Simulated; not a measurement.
The numbers below are computed, except where a source is named.
All-electron atom: Bk80+ in [Ne] 3s2 3p5.

Level of theory: Dirac Kohn-Sham, PBE, spin-unpolarised, spherical densities, point nucleus; open shells are shared between the two j in proportion to 2j + 1 (a radial shooting solver on a logarithmic mesh with Libxc functionals).

Energy parts (eV):
| part | energy |
|---|---|
| total | -649282.38 |
| kinetic | 872783.14 |
| electron-nucleus | -1569864.46 |
| Hartree | 54749.48 |
| exchange-correlation | -6950.54 |

Orbitals (lengths in bohr, moments of r in powers of bohr):
orbital     occ.  eigenvalue (eV)      <r>  <1/r>
1s1/2          2        -139485.8  0.01257  136.2
2s1/2          2        -32394.24  0.05151  35.12
2p1/2          2        -31602.32  0.04140  34.87
2p3/2          4        -26514.28  0.05206  24.47
3s1/2          2        -12798.02   0.1280  13.54
3p1/2    1.66667        -12503.69   0.1190  13.40
3p3/2    3.33333        -11134.09   0.1353  10.54

The highest occupied level is 3p3/2 at -11134.1 eV. For comparison, the ionisation energy in NIST's Atomic Spectra Database is 11190 eV (theoretical). In exact Kohn-Sham theory the highest level is minus the ionisation energy, but local and semilocal functionals leave it too shallow, through self-interaction and a potential that decays too fast; potentials with the right tail come closer.

Beside tabulated values, note that spin-unpolarised runs miss the spin-polarisation part of the exchange energy of open shells.

The run behind this took 0.05 s (wall time) on one thread (processor not recorded).
